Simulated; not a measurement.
Ga(NH2tBu)Cl3 (C4H11Cl3GaN) was relaxed with PBE-D4 (def2-SVP) in these states: charge -1 doublet, neutral singlet. The geometries follow in no particular order.

A:

Cartesian coordinates in Å:
```
Ga 1.3496 -2.2510 -0.0718
N -0.1788 -0.9210 0.4417
C -0.3192 0.5248 0.0204
C -1.6155 1.0697 0.6411
C 0.8963 1.2980 0.5434
C -0.3906 0.5743 -1.5097
H -1.0245 -1.4427 0.1566
H -0.1828 -0.9791 1.4739
H -2.5030 0.5050 0.2868
H -1.7600 2.1312 0.3596
H -1.5867 1.0177 1.7494
H 0.9707 1.2356 1.6487
H 1.8409 0.9054 0.1215
H 0.8021 2.3670 0.2704
H 0.5312 0.1756 -1.9742
H -1.2442 -0.0210 -1.8944
H -0.5303 1.6213 -1.8415
Cl 0.5010 -3.8945 1.1035
Cl 3.2041 -1.4132 0.7086
Cl 1.2398 -2.5031 -2.2339
```

B:

```xyz
20

Ga    0.5949    2.7925    0.2324
N     0.0013    0.8034   -0.6443
C    -0.1092   -0.5433   -0.0414
C    -0.8031   -1.4953   -1.0382
C     1.3057   -1.0513    0.2761
C    -0.9442   -0.4207    1.2448
H    -0.9311    1.1687   -0.9108
H     0.6159    0.8322   -1.4747
H    -1.8242   -1.1345   -1.2847
H    -0.8951   -2.5194   -0.6172
H    -0.2258   -1.5659   -1.9849
H     1.9165   -1.1223   -0.6494
H     1.8037   -0.3511    0.9774
H     1.2589   -2.0602    0.7364
H    -0.3978    0.2005    1.9831
H    -1.9131    0.0779    1.0360
H    -1.1371   -1.4237    1.6791
Cl    1.9278    2.8464   -1.8033
Cl    1.6211    1.8872    2.2062
Cl   -1.8653    3.0789    0.0775
```

Q: Judge from the bond lengths which geometry belongs to which state (an estimate).

A: A is the neutral singlet (Ga1–Cl20 2.179 Å, Ga1–Cl18 2.191 Å, Ga1–Cl19 2.179 Å); B is the charge -1 doublet (Ga1–Cl20 2.482 Å, Ga1–Cl18 2.434 Å, Ga1–Cl19 2.402 Å).

At PBE-D4/def2-SVP the highest occupied level of the relaxed charge -1 doublet lies above zero (up to 0.70 eV). By energy differences its removal costs 0.42 eV (each at its own geometry, to the charge 0 singlet, at PBE0-D4/def2-TZVP).

Of two timed runs behind this (PBE-D4/def2-SVP relaxation; inputs of 20 atoms), the shorter took 12 s of wall time and the longer 48 s, on one NVIDIA H100 GPU, with 2 threads of AMD EPYC 7R13. Launch command: `dft run in.yaml --threads 2 --pin off --events-out ev --progress --plain --max-ram 32768MiB --backend cuda --devices 0, --max-vram 18GiB`. The hosts and some GPUs were shared with other jobs. The program was a development build.
